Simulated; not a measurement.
A set of 12 reactions (substitution), with CCSD(T)/CBS values in kJ/mol:

```json
{"reaction": "`FCC(F)OC(F)F` + `O[SiH3]` → `FC(F)O[SiH3]` + `OC(F)CF`", "ΔE": "-10.9"}
{"reaction": "`FC[SiH2]F` + `NBO` → `NBOC[SiH2]F` + H–F", "ΔE": "-9.3"}
{"reaction": "`FCCOC(F)(F)F` + `CC(O)F` → `CC(F)OCCF` + `OC(F)(F)F`", "ΔE": "-5.6"}
{"reaction": "`CCCCc1ccccc1` + `CCS` → `CCSc1ccccc1` + `CCCC`", "ΔE": "2.1"}
{"reaction": "`C[O][Ti]([F])([F])[SeH]` + `[OH][SnH2][SeH]` → `C[O][SnH2][SeH]` + `[OH][Ti]([F])([F])[SeH]`", "ΔE": "22.6"}
{"reaction": "`C/C=C(\\F)OC` + NH₃ → `C/C=C(\\N)F` + CH₃OH", "ΔE": "1.4"}
{"reaction": "`C[SiH](F)CO` + `PS` → `OCSP` + `C[SiH2]F`", "ΔE": "20.8"}
{"reaction": "`CB/C=C/Cl` + HBr → `CB/C=C/Br` + HCl", "ΔE": "-4.8"}
{"reaction": "`BC(C)Cl` + HI → `CC(Cl)I` + BH₃", "ΔE": "66.4"}
{"reaction": "`CCC(=N)[SiH3]` + `[OH][Mg][F]` → `C[O][Mg][F]` + `CC(=N)[SiH3]`", "ΔE": "56.1"}
{"reaction": "`CCOB(F)F` + `C/N=C/[SeH]` → `C/N=C\\[Se]C` + `COB(F)F`", "ΔE": "3.8"}
{"reaction": "`[F][Zn][CH2]BCl` + H–F → `F[CH2][Zn][F]` + `BCl`", "ΔE": "169.9"}
```

Computed with an electronic-structure code on PBE0-D4/def2-TZVP structures; ΔE is electronic, products minus reactants. CCSD(T)/CBS adds triple-zeta CCSD(T) − MP2 to the extrapolated MP2 energy (def2 sets, frozen cores). This one scheme is used for every species. Double bonds are as drawn, so ΔE can hold a change between cis and trans. Functionals use def2-TZVPP. B3LYP here is the variant with VWN-RPA as its local correlation; programs differ in this. Elements past krypton have def2 core potentials. For Br, I, Mg, Se, Sn, Ti outer-core shells are correlated without core-valence functions, which leaves a few kJ/mol of doubt a bond. Scalar relativity is left out up to krypton. Each species was taken in one conformer, which may not be the lowest. Close contacts that the SMILES don't draw, and that count in the energies: Cl···B 2.13 Å in `BC(C)Cl`.

Task: Give the mean, mean absolute and largest difference (level minus CCSD(T)/CBS, kJ/mol) for: r2SCAN-D4, ωB97M-V, PBE, r2SCAN, PBE0, B3LYP, HF/def2-TZVPP, MP2/def2-TZVPP, HF/def2-QZVPP, MP2/def2-QZVPP, SCS-MP2/def2-QZVPP, HF/CBS(def2), MP2/CBS(def2), CCSD/CBS(def2). (An estimate is asked.)

Result: Computed: 
```csv
level,mean,mean absolute,largest
r2SCAN-D4,0.4,5.2,17.8
ωB97M-V,1.3,4.8,13.0
PBE,-0.6,7.8,21.6
r2SCAN,0.4,5.6,18.2
PBE0,1.0,6.0,19.7
B3LYP,-0.7,7.8,-28.5
HF/def2-TZVPP,0.6,9.5,-30.4
MP2/def2-TZVPP,0.3,3.3,12.7
HF/def2-QZVPP,0.4,9.7,-31.0
MP2/def2-QZVPP,-0.3,4.0,13.8
SCS-MP2/def2-QZVPP,-1.1,2.0,-8.5
HF/CBS(def2),0.3,9.7,-31.1
MP2/CBS(def2),-0.7,4.6,14.9
CCSD/CBS(def2),0.4,1.9,3.7
```

The largest T1 diagnostic in the set is 0.023, for `[OH][Ti]([F])([F])[SeH]` (customary mark 0.02).

CCSD(T)/CBS is a level of theory with its own doubt, and the functionals carry their triple-zeta basis error, so these figures describe this set and don't rank the functionals.

Wall-clock times of runs on species here (2 to 24 atoms): PBE0-D4/def2-TZVPP single point (47 runs), 0.15 to 11 s each on 2 to 6 threads, plus one NVIDIA H100 GPU for 7 of the runs; CCSD(T)/def2-QZVPP single point (11 runs), 0.75 to 87 s each on 2 threads, plus one NVIDIA H100 GPU for one of the runs; B97M-V/def2-TZVPP single point (33 runs), 0.45 to 21 s each on 2 to 4 threads, plus one NVIDIA H100 GPU for one of the runs; MP2/def2-QZVPP single point (34 runs), 3.5 to 56 s each on 2 to 6 threads, plus one NVIDIA H100 GPU for 10 of the runs; PBE0-D4/def2-TZVP relaxation (47 runs), 0.65 s to 2.1 min each on 2 to 6 threads, plus one NVIDIA H100 GPU for 8 of the runs; PBE0-D4/def2-TZVP vibrational analysis (32 runs), 1.2 s to 7.6 min each on 2 to 4 threads. They ran on various AMD EPYC, Arm Neoverse and Intel Xeon processors (where recorded). Some hosts and some GPUs were shared with other jobs. The program was a development build.
